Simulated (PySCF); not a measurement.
Compound: C5H7F2NOSi.
SMILES with atom numbers: `[N:1]#[C:2][C@:3]1([CH:4]([F:5])[F:6])[CH2:7][O:8][SiH2:9][CH2:10]1` (hydrogens: H11 on C4; H12, H13 on C7; H14, H15 on Si9; H16, H17 on C10)

The same species was optimised twice, with GFN2-xTB and with PBE0-D3(BJ)/def2-SVP (PySCF), and the same property calculations (PySCF, gas phase) were run on both structures.

| coordinate | GFN2-xTB | PBE0-D3(BJ)/def2-SVP | change |
| --- | --- | --- | --- |
| O8–Si9 (Å) | 1.635 | 1.683 | +0.048 |
| Si9–C10 (Å) | 1.915 | 1.897 | -0.018 |
| C2–C3 (Å) | 1.448 | 1.465 | +0.017 |
| N1≡C2 (Å) | 1.142 | 1.157 | +0.015 |
| C3–C10 (Å) | 1.535 | 1.547 | +0.012 |
| C3–C7 (Å) | 1.548 | 1.558 | +0.010 |
| C4–F5 (Å) | 1.353 | 1.346 | -0.007 |
| C4–F6 (Å) | 1.354 | 1.349 | -0.005 |
| C7–O8 (Å) | 1.396 | 1.400 | +0.004 |
| C3–C4 (Å) | 1.532 | 1.533 | +0.001 |
| C7–O8–Si9 (°) | 116.0 | 113.9 | -2.1 |
| F5–C4–F6 (°) | 106.0 | 107.7 | +1.7 |
| C3–C4–F5 (°) | 111.1 | 109.7 | -1.4 |
| C3–C4–F6 (°) | 110.7 | 109.4 | -1.3 |
| N1–C2–C3 (°) | 178.7 | 179.4 | +0.7 |
| C3–C7–O8 (°) | 109.5 | 108.9 | -0.6 |
| C7–C3–C10 (°) | 107.3 | 106.7 | -0.6 |
| C2–C3–C10 (°) | 108.9 | 109.4 | +0.5 |
| C2–C3–C4–F5 (°) | -64 | -65 | -1 |

Rotational constants: A = 1704, B = 940.0, C = 771.5 MHz (GFN2-xTB) against A = 1674, B = 943.5, C = 774.6 MHz (PBE0-D3(BJ)/def2-SVP). Point groups within 0.08 Å: C1 and C1.

On the GFN2-xTB structure: HOMO (eV) -8.51 [PBE0/pcSseg-1]; LUMO (eV) -0.01 [PBE0/pcSseg-1]; dipole (D) 3.50 [PBE0/pcSseg-1]; GIAO shielding of N1 (ppm) -39.2 [PBE0/pcSseg-1]; GIAO shielding of C2 (ppm) 61.2 [PBE0/pcSseg-1]; GIAO shielding of C3 (ppm) 142.5 [PBE0/pcSseg-1]; GIAO shielding of C4 (ppm) 64.7 [PBE0/pcSseg-1]; GIAO shielding of F5 (ppm) 310.9 [PBE0/pcSseg-1]; GIAO shielding of F6 (ppm) 321.2 [PBE0/pcSseg-1]; GIAO shielding of C7 (ppm) 113.1 [PBE0/pcSseg-1]; GIAO shielding of O8 (ppm) 314.9 [PBE0/pcSseg-1].

Question: What do these properties become on the PBE0-D3(BJ)/def2-SVP structure?

Answer: 
```json
{"property": "HOMO (eV)", "level": "PBE0/pcSseg-1", "on GFN2-xTB": "-8.51", "on PBE0-D3(BJ)/def2-SVP": "-8.50", "change": "+0.01"}
{"property": "LUMO (eV)", "level": "PBE0/pcSseg-1", "on GFN2-xTB": "-0.01", "on PBE0-D3(BJ)/def2-SVP": "-0.06", "change": "-0.05"}
{"property": "dipole (D)", "level": "PBE0/pcSseg-1", "on GFN2-xTB": "3.50", "on PBE0-D3(BJ)/def2-SVP": "3.60", "change": "+0.10"}
{"property": "energy, GFN2-xTB geometry as zero (kcal/mol)", "level": "PBE0/pcSseg-1", "on GFN2-xTB": "0.0", "on PBE0-D3(BJ)/def2-SVP": "-2.4", "change": "-2.4"}
{"property": "GIAO shielding of N1 (ppm)", "level": "PBE0/pcSseg-1", "on GFN2-xTB": "-39.2", "on PBE0-D3(BJ)/def2-SVP": "-47.3", "change": "-8.1"}
{"property": "GIAO shielding of C2 (ppm)", "level": "PBE0/pcSseg-1", "on GFN2-xTB": "61.2", "on PBE0-D3(BJ)/def2-SVP": "58.6", "change": "-2.6"}
{"property": "GIAO shielding of C3 (ppm)", "level": "PBE0/pcSseg-1", "on GFN2-xTB": "142.5", "on PBE0-D3(BJ)/def2-SVP": "137.2", "change": "-5.3"}
{"property": "GIAO shielding of C4 (ppm)", "level": "PBE0/pcSseg-1", "on GFN2-xTB": "64.7", "on PBE0-D3(BJ)/def2-SVP": "66.0", "change": "+1.3"}
{"property": "GIAO shielding of F5 (ppm)", "level": "PBE0/pcSseg-1", "on GFN2-xTB": "310.9", "on PBE0-D3(BJ)/def2-SVP": "314.7", "change": "+3.8"}
{"property": "GIAO shielding of F6 (ppm)", "level": "PBE0/pcSseg-1", "on GFN2-xTB": "321.2", "on PBE0-D3(BJ)/def2-SVP": "322.4", "change": "+1.2"}
{"property": "GIAO shielding of C7 (ppm)", "level": "PBE0/pcSseg-1", "on GFN2-xTB": "113.1", "on PBE0-D3(BJ)/def2-SVP": "113.0", "change": "-0.1"}
{"property": "GIAO shielding of O8 (ppm)", "level": "PBE0/pcSseg-1", "on GFN2-xTB": "314.9", "on PBE0-D3(BJ)/def2-SVP": "307.3", "change": "-7.6"}
```

The heavy atoms differ by 0.034 Å rms after alignment. Among bonds between heavy atoms O8–Si9 changes most (+0.048 Å). Changes are differences of the printed values. Neither structure is proved a minimum here.

Wall time of the runs with 17 atoms in the input: PBE0/pcSseg-1 NMR shielding (2 runs), 40 to 45 s each; PBE0-D3(BJ)/def2-SVP geometry optimisation, 2.7 min. They ran on one thread of Arm Neoverse V1 (where recorded). Each time covers all that its run computed. Some hosts were shared with other jobs.
